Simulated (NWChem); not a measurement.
System: C₄H₈NO, doublet; SMILES C1COCC[N]1

Here is an NWChem input.

```
start job
memory heap 200 mb stack 900 mb global 1100 mb
geometry units angstroms noautosym nocenter noautoz
  C      1.141435    -0.720066     0.318558
  C      1.142807     0.655639    -0.332829
  O      0.003783     1.412067    -0.000449
  C     -1.138997     0.661791     0.332904
  C     -1.145511    -0.713887    -0.318473
  N     -0.004062    -1.523125    -0.000457
  H      2.063202    -1.273023     0.066869
  H      1.168255    -0.597934     1.423722
  H      2.028651     1.230914    -0.017907
  H      1.214854     0.529909    -1.432274
  H     -1.210918     0.536458     1.432414
  H     -2.021946     1.241838     0.018639
  H     -2.070004    -1.261980    -0.066095
  H     -1.172572    -0.591679    -1.423619
end
basis spherical
  * library iglo-ii
end
dft
  odft
  mult 2
  xc b3lyp
  iterations 150
  semidirect filesize 400000000
end
property
  hyperfine
end
task dft property
```

The geometry was optimised at PBE0/def2-SVP, spin-unrestricted. No frequency run checked for a minimum. No stability test was run on the SCF state.

Fermi-contact couplings, non-relativistic, static geometry.

Atoms are numbered as in the input.

What results follow from this input? (B3LYP/IGLO-II, spin-unrestricted, contact and dipolar terms.) Quantities: A(iso) 13C atom 4 (MHz); A(iso) 13C atom 5 (MHz); A(iso) 14N atom 6 (MHz); A(iso) 1H atom 7 (MHz); A(iso) 1H atom 13 (MHz); A(iso) 1H atom 14 (MHz); <S²>.


```yaml
A(iso) 13C atom 4 (MHz): 15.9
A(iso) 13C atom 5 (MHz): -32.3
A(iso) 14N atom 6 (MHz): 31.1
A(iso) 1H atom 7 (MHz): 42.4
A(iso) 1H atom 13 (MHz): 42.7
A(iso) 1H atom 14 (MHz): 162
"<S²>": 0.754
```
